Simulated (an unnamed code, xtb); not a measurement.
**Two isomers of CH5NOSi**

We compare I, `C1N[SiH2]O1`, a singlet, with II, `CN[Si]O`, a singlet. Both are isolated molecules in the gas phase, relaxed with PBE0-D4/def2-SVP; the shapes shown needn't be the lowest conformers.

I (Å):

```yaml
atoms:
  - { symbol: C, position_ang: [0.6430, 0.3943, -0.1353] }
  - { symbol: N, position_ang: [0.7968, -0.9538, 0.4031] }
  - { symbol: O, position_ang: [-0.7797, 0.4914, -0.1375] }
  - { symbol: Si, position_ang: [-0.9211, -1.0114, 0.6316] }
  - { symbol: H, position_ang: [1.0311, 0.5065, -1.1663] }
  - { symbol: H, position_ang: [1.0949, 1.1844, 0.4978] }
  - { symbol: H, position_ang: [1.6018, -1.2063, 0.9597] }
  - { symbol: H, position_ang: [-1.4624, -0.9710, 2.0261] }
  - { symbol: H, position_ang: [-1.6986, -2.0299, -0.1316] }
```

II (Å):

```xyz
9

C    -1.3463    1.9058    0.7763
N    -0.2588    1.8433   -0.1724
O     1.2749    1.1478   -2.2129
Si   -0.1880    0.7393   -1.5063
H    -2.1048    1.1507    0.5143
H    -1.0186    1.6945    1.8094
H    -1.8505    2.8882    0.7774
H     0.4786    2.5199    0.0156
H     1.8325    1.8470   -1.8537
```

Task: Which of the two would you expect CCSD(T)/def2-SVP + ΔMP2/def2-TZVPP electronic energies to favour?

Result: Structure II; the calculation gives E(II) − E(I) = −0.655 eV.

The same difference at several levels:

```tsv
level	geometry	E(II) − E(I) (eV)	departure from the last row (eV)	job, with rough time for the two
GFN2-xTB	GFN2-xTB	+0.516	+1.171	optimisation
HF/STO-3G	GFN2-xTB	−0.075	+0.580	single point, 0.44 s
r2SCAN-D4/def2-SVP	GFN2-xTB	−0.652	+0.003	single point, 3.8 s
PBE0-D4/def2-SVP	PBE0-D4/def2-SVP	−0.571	+0.084	optimisation, 27 s
HF/def2-SVP	PBE0-D4/def2-SVP	−0.514	+0.141	part of the CCSD(T) run
MP2/def2-SVP	PBE0-D4/def2-SVP	−0.615	+0.040	part of the CCSD(T) run
CCSD(T)/def2-SVP	PBE0-D4/def2-SVP	−0.688	−0.033	single point
CCSD(T)/def2-SVP + ΔMP2/def2-TZVPP	PBE0-D4/def2-SVP	−0.655		single point, 13 s
```

As drawn, II has 1 C–H, 1 O–H in place of 1 C–O, 2 Si–H. Structure I has a 4-membered ring, II no ring.

GFN2-xTB puts the two in the other order. The largest departure from CCSD(T)/def2-SVP + ΔMP2/def2-TZVPP is that of GFN2-xTB, 1.171 eV. The last row adds to CCSD(T) the change of the MP2 difference between the two basis sets, here +0.033 eV.

With harmonic frequencies from PBE0-D4/def2-SVP (ideal gas, rigid rotor, one conformer each, 298.15 K, 1 atm): the zero-point term adds +0.085 eV; ΔH is −0.538 and ΔG −0.608 eV.

The correlated steps freeze 8 core orbitals. Mirror images aren't counted in ΔG. Run with the unnamed code, xtb 6.7.1; the last row on 2 threads of Arm Neoverse V2 on a shared host.
